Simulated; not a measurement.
Cost and result for the atomization energy of CH$_{3}$BrOZn, SMILES `[OH][Zn][CH2]Br` (7 atoms, 6 bonds).

```xyz
7

O    -2.323    0.845   -0.379
Zn   -0.678    0.212   -0.194
C     1.110   -0.412    0.157
Br    1.566    0.149    1.979
H    -2.757    0.678   -1.217
H     1.214   -1.495    0.142
H     1.868    0.024   -0.489
```

The species carries charge 0 and has multiplicity 1. For Zn the d shell is correlated and the shells below it are frozen. Correlated methods include outer-core shells of Br, which these sets cover unevenly. Scalar relativity is left out up to krypton. The structure was optimised at the PBE0-D4/def2-TZVP level. It is one conformer, not always the lowest. Program: an electronic-structure code. All runs use 4 threads of an Arm Neoverse V2 on a shared host. Times are those of one run each, without the atoms' runs, and a repeat can differ threefold. Electronic energies, without spin–orbit coupling; frozen cores. CCSD(T)/CBS adds CCSD(T) − MP2 in def2-TZVPP to the MP2 limit, and its time is that of the two runs behind it. T1 = 0.014. With those shells the extrapolation isn't a true limit. HSE06 is the plane-wave form, built on full-range PBE exchange.

CCSD(T)/CBS is a level of theory with its own doubt, some kJ/mol a heavy atom from the limit and from the frozen cores, so smaller differences don't rank the functionals.

```json
{"level": "LDA (SPW92)/def2-TZVPP", "functions": "216", "wall time": "1.3 s", "atomization (kcal/mol)": "588.6", "difference from CCSD(T)/CBS": "84.1", "per bond": "14.0"}
{"level": "revPBE-D4/def2-TZVPP", "functions": "216", "wall time": "2.1 s", "atomization (kcal/mol)": "496.6", "difference from CCSD(T)/CBS": "-7.9", "per bond": "-1.3"}
{"level": "BLYP-D4/def2-TZVPP", "functions": "216", "wall time": "2.3 s", "atomization (kcal/mol)": "494.7", "difference from CCSD(T)/CBS": "-9.8", "per bond": "-1.6"}
{"level": "PBE-D4/def2-TZVPP (with forces)", "functions": "216", "wall time": "2.6 s", "atomization (kcal/mol)": "513.3", "difference from CCSD(T)/CBS": "8.8", "per bond": "1.5"}
{"level": "HSE06-D4/def2-TZVPP", "functions": "216", "wall time": "4.1 s", "atomization (kcal/mol)": "500.8", "difference from CCSD(T)/CBS": "-3.7", "per bond": "-0.6"}
{"level": "CAM-B3LYP-D4/def2-TZVPP", "functions": "216", "wall time": "4.3 s", "atomization (kcal/mol)": "498.8", "difference from CCSD(T)/CBS": "-5.7", "per bond": "-0.9"}
{"level": "PBE-QIDH/def2-TZVPP", "functions": "216", "wall time": "6.5 s", "atomization (kcal/mol)": "499.6", "difference from CCSD(T)/CBS": "-4.9", "per bond": "-0.8"}
{"level": "CCSD(T)/def2-SVP", "functions": "106", "wall time": "7 s", "atomization (kcal/mol)": "462.3", "difference from CCSD(T)/CBS": "-42.2", "per bond": "-7.0"}
{"level": "ωB97X-V/def2-TZVPP", "functions": "216", "wall time": "8.5 s", "atomization (kcal/mol)": "502.6", "difference from CCSD(T)/CBS": "-1.9", "per bond": "-0.3"}
{"level": "B97M-V/def2-TZVPP", "functions": "216", "wall time": "12 s", "atomization (kcal/mol)": "496.0", "difference from CCSD(T)/CBS": "-8.5", "per bond": "-1.4"}
{"level": "MP2/def2-QZVPP", "functions": "393", "wall time": "20 s", "atomization (kcal/mol)": "515.7", "difference from CCSD(T)/CBS": "11.2", "per bond": "1.9"}
{"level": "CCSD(T)/def2-TZVPP", "functions": "216", "wall time": "2.9 min", "atomization (kcal/mol)": "487.8", "difference from CCSD(T)/CBS": "-16.7", "per bond": "-2.8"}
{"level": "CCSD(T)/CBS(def2)", "functions": "–", "wall time": "3.2 min", "atomization (kcal/mol)": "504.5", "difference from CCSD(T)/CBS": "0.0", "per bond": "0.0"}
```

From PBE to PBE0 (25 % exact exchange), in def2-TZVPP and without D4, the atomization energy moves by −12.5 kcal/mol: exact exchange takes away binding that semilocal exchange gives to molecules. The D4 term adds +5.0 kcal/mol with B3LYP and +2.6 kcal/mol with PBE0; it sums over pairs of atoms, weighted by their polarisabilities, and B3LYP, whose exchange is more repulsive, gets the larger term. At CCSD(T), def2-SVP lies −42.2 kcal/mol from the extrapolated value and def2-TZVPP −16.7 kcal/mol: correlation converges slowly with the basis, and small sets miss more of it in the bonded molecule than in its fragments.

B3LYP here is the variant with VWN-RPA as its local correlation; programs differ in this.
